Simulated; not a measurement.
The program was given this input:
Input:
```yaml
crystal:
  periodic: [false, false, false]
  atoms:
    - {symbol: C, position_ang: [-1.02943993, -0.44430689, 0.04872881]}
    - {symbol: S, position_ang: [0.55907768, 0.33245669, -0.03583469]}
    - {symbol: H, position_ang: [-1.13665527, -0.99947606, 0.98682976]}
    - {symbol: H, position_ang: [-1.80491537, 0.31648919, -0.02717459]}
    - {symbol: H, position_ang: [-1.14183024, -1.17864672, -0.75616545]}
    - {symbol: H, position_ang: [1.31479765, -0.79183217, 0.07749249]}
basis:
  gaussian:
    orbitals: def2-SVP
hamiltonian:
  xc: pbe
  dispersion: d3bj
total_charge: 1
magnetization: {spin_polarized: true, initial_magnetization: 1}
```

Task: Estimate the number of basis functions that the program with PBE-D3BJ/def2-SVP returns for this input.

Result: 52

Task: Estimate the total energy that PBE-D3BJ/def2-SVP returns for this input.

Result: -437.9708 Eh

Task: Give the <S^2> at the level PBE-D3BJ/def2-SVP.

Result: 0.753
